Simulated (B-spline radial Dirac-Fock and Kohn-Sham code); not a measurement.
# Auger decay of the 3d5/2 hole in Es⁴⁺

System: the Es⁴⁺ ion, 1s2 2s2 2p6 3s2 3p6 3d10 4s2 4p6 4d10 4f14 5s2 5p6 5d10 5f9 6s2 6p6.

Calculated with a radial finite-basis atomic code, using independent-particle radiative and Coulomb Auger rates from relativistic LDA hole-state orbitals, with Dirac-Fock energies. Kinetic energies are configuration averages from the vacuum level; the two-hole energies are estimated from single-hole states.

```tsv
transition	kinetic energy (eV)	width (meV)	share (%)
M5-N1N5	1413.2	130	3.0
M5-N2N5	1606.7	130	3.1
M5-N1N7	1833.2	77.5	1.8
M5-N3N5	1966.1	182	4.3
M5-N2N7	2027.6	52.7	1.2
M5-N4N5	2268.6	266	6.2
M5-N5N5	2332.9	290	6.8
M5-N4N7	2690.1	164	3.9
M5-N5N6	2737.0	257	6.0
M5-N5N7	2756.6	418	9.8
M5-N5O2	2958.6	31.9	0.7
M5-N5O3	3050.6	45.6	1.1
M5-N4O5	3124.8	36.6	0.9
M5-N6N7	3157.7	752	17.6
M5-N5O4	3173.8	54.7	1.3
M5-N7N7	3175.9	511	12.0
M5-N5O5	3188.4	99.8	2.3
M5-N5O7	3325.5	31.7	0.7
M5-N6O5	3593.7	33.1	0.8
M5-N7O4	3596.5	31.0	0.7
M5-N7O5	3610.8	66.7	1.6
M5-N6O7	3731.3	44.3	1.0
M5-N7O6	3746.0	54.8	1.3
M5-N7O7	3748.3	67.9	1.6
```

The listed channels hold 90 % of the non-radiative rate. Summed by principal shells, of 4.26 eV in all: MNN 79.3 %, MNO 18.7 %, MOO 1.2 %, MNP 0.7 %.
